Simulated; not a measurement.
Bk91+, configuration [He] 2s2 2p2. Method: non-relativistic Kohn-Sham, TPSS, spin-polarised, spherical densities, point nucleus; open shells are filled with parallel spins first (spin-orbit coupling, left out, can overturn this in heavy ions); meta-GGA in the generalised Kohn-Sham scheme; relativity is left out, which matters for an element this heavy; computed with a radial shooting solver on a logarithmic mesh with Libxc functionals.

Unscreened Slater integrals over Kohn-Sham orbitals (hartree). They are taken over the spin-up orbitals.

integral    value
F0(2p,2p)  17.136
F2(2p,2p)  8.2728
F0(2p,2s)  15.361
G1(2p,2s)  8.4171
F0(2p,1s)  22.970
G1(2p,1s)  4.6972
F0(2s,2s)  14.285
F0(2s,1s)  19.946
G0(2s,1s)  2.0536
F0(1s,1s)  60.310

Derived for the open shells (J is the average intra-shell exchange parameter used in DFT+U). 2p: J = F2/5 = 1.655 hartree.

Timing: the run behind this took 0.06 s of wall time on one thread (processor not recorded).
